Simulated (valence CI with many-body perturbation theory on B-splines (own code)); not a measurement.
## Rg78+: key properties

Method: valence CI with perturbative core correlation (CI+MBPT): five valence electrons over a frozen Dirac-Fock core [Ar] 3d10, a basis of 11 s, 11 p, 10 d, 8 f, 5 g, 2 h functions for each j, with the one-electron correlation potential Σ1 (screened to all orders), the two-electron term Σ2, the three-electron term Σ3, Breit, model QED; selected single and double excitations, second order for the rest, scaled by the run's own slope (own B-spline code, finite nucleus).

No measured spectrum was set against this ion. As an estimate, large intervals hold to a few tenths of a per cent, small ones and those within an open d or f shell to about a per cent. Among the levels kept, up to 2300 cm⁻¹ of a level comes from second order outside the variational space, and about a tenth of that is noise between levels of different J, which matters for small intervals. The start configuration was taken from a lighter ion of the sequence.

Levels are named by their leading jj configuration (3d3/2^4 stands for four electrons in 3d with j = 3/2), which in mixed levels can hold well under half, so a name can repeat and another be missing.

Rates and lifetimes use the calculated energies. Strong lines usually hold to 10 to 20 %, long lifetimes can be off by a factor of two.

(1) What is the ground level?

(2) What is the ionisation energy?

(3) Among levels below 2281.0 eV, which E1 lines absorb most strongly from the ground level?

(4) Name the longest-lived excited levels whose lifetime is computed, and their main decay.

(5) Where does the other parity begin?

(6) How well does LS coupling describe the low levels?

Answers

(1) (4s^2 4p1/2^2 4p3/2) J=3/2, composition 49 % 4s²4p³ ²P° + 28 % 4s²4p³ ²D° + 23 % 4s²4p³ ⁴S°, g = 1.325.

(2) 6436.9 eV.

(3) to (4s^2 4p1/2 4p3/2 4d3/2) J=5/2 at 1.019 nm, f = 0.968; to (4s^2 4p1/2 4p3/2 4d3/2) J=3/2 at 1.015 nm, f = 0.958; to (4s 4p1/2^2 4p3/2^2) J=3/2 at 1.100 nm, f = 0.410.

(4) (4s^2 4p1/2 4p3/2 4d5/2) J=9/2 at 1353.4 eV lives 577 ps, mostly by E2 to (4s^2 4p1/2^2 4d5/2) J=5/2; (4s^2 4p1/2 4p3/2^2) J=1/2 at 909.7 eV lives 234 ps, mostly by M1 to (4s^2 4p1/2^2 4p3/2) J=3/2; (4s^2 4p1/2 4p3/2^2) J=3/2 at 888.7 eV lives 163 ps, mostly by M1 to (4s^2 4p1/2^2 4p3/2) J=3/2.

(5) At (4s^2 4p1/2^2 4d3/2) J=3/2, 294.8 eV.

(6) Among the lowest 20 levels the leading LS term, summed over configurations, holds 55 % on average. For single configurations the figures are 55 % in LS and 98 % in jj coupling. Terms mix most in the J = 5/2 level at 471.2 eV, where the leading one holds 37 %.

Timing: a run of the calculation behind this took 4.9 min of wall time on one thread of Arm Neoverse V2. The host was shared, so the time is rough.
